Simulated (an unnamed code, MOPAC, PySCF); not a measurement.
Constitutional and geometric isomers with formula C3H4O. All species are isolated molecules in the gas phase. One relaxed conformer stands for each flexible species; it need not be the lowest. Strings in code marks are SMILES.

Quantity: vertical ionisation energy (energy after one electron is removed minus that of the parent at the parent's geometry), in eV.

Level 1: frozen-core MP2/cc-pVTZ // PBE-D3(BJ)/def2-TZVP (unnamed code)
Level 2: PBE/6-31G* // PBE-D3(BJ)/def2-TZVP (PySCF)
Level 3: minus the HOMO energy of AM1 // PBE-D3(BJ)/def2-TZVP (MOPAC)
Level 4: minus the HOMO energy of SVWN5/6-31G* // PBE-D3(BJ)/def2-TZVP (PySCF)

```
species                           level 1  level 2  level 3  level 4
--------------------------------  -------  -------  -------  -------
`C#COC`                              9.82     9.06        …        …
`C=C1CO1`                            9.49        …     9.95        …
`CC#CO`                              9.58     8.74        …     5.10
`OC1=CC1` (H–O–C–C torsion 180°)     9.24     8.57     9.36     5.10
`C#CCO`                             10.95     9.54    10.81     6.07
`CC=C=O`                             9.23        …     9.17     5.16
`O=C1CC1`                               …     9.06    10.26     5.27
```

Complete the blanks.


- `C#COC`, level 3: 9.94
- `C#COC`, level 4: 5.41
- `C=C1CO1`, level 2: 9.08
- `C=C1CO1`, level 4: 5.52
- `CC#CO`, level 3: 9.79
- `CC=C=O`, level 2: 8.71
- `O=C1CC1`, level 1: 10.04
